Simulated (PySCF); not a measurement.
A side-by-side comparison of computed properties.

First species: C₆H₉NO₂Si.
Atom-mapped SMILES: `[N:1]#[C:2][CH2:3][C@H:4]1[CH2:5][SiH2:6][CH2:7][C:8](=[O:9])[O:10]1` (hydrogens: H11, H12 on C3; H13 on C4; H14, H15 on C5; H16, H17 on Si6; H18, H19 on C7)

Cartesian coordinates in Å at the GFN2-xTB level; atoms count from 1:
```xyz
19
C6H9NO2Si angstrom
N      3.5326    1.6759   -0.6313
C      2.8932    0.7303   -0.6872
C      2.0670   -0.4459   -0.7392
C      0.7235   -0.2028   -0.0294
C     -0.1054    0.8724   -0.7331
Si    -1.8047    1.0227    0.1266
C     -1.7005   -0.4710    1.3116
C     -1.1345   -1.6353    0.5581
O     -1.6859   -2.6939    0.4358
O      0.0653   -1.4618   -0.0363
H      1.8836   -0.7180   -1.7820
H      2.5893   -1.2748   -0.2544
H      0.9259    0.1032    1.0079
H      0.4570    1.8050   -0.7198
H     -0.2231    0.5854   -1.7792
H     -2.8946    0.8601   -0.8327
H     -1.9043    2.2550    0.9086
H     -2.6592   -0.7709    1.7275
H     -1.0351   -0.2265    2.1411
```

Second species: C₈H₉NSi.
SMILES: `C#C[Si@@H]1CCC=C(C#N)C1`

Levels: PBE0/pcSseg-1 for HOMO energy, LUMO energy and HOMO–LUMO gap. Geometries: GFN2-xTB. Each species is one conformer at its optimised geometry, gas phase, non-relativistic unless stated; the electronic structure was computed with PySCF and density fitting.

| property | column X | column Y |
| --- | --- | --- |
| HOMO energy | -8.01 eV | -7.54 eV |
| LUMO energy | -0.19 eV | -1.27 eV |
| HOMO–LUMO gap | 7.82 eV | 6.27 eV |

Which column belongs to which species?

Column X is the first species and column Y the second. The first has 19 atoms and 82 electrons, the second 19 and 78.

How does each property change from the first species to the second?

HOMO energy +0.47 eV; LUMO energy -1.08 eV; HOMO–LUMO gap -1.55 eV.

Time and hardware: of two timed runs behind this (PBE0/pcSseg-1 NMR shielding; inputs of 19 atoms), the shorter took 36 s of wall time and the longer 1.7 min, on one thread of Arm Neoverse N1 or Intel Xeon 6975P-C. The hosts were shared with other jobs, which can slow a run.
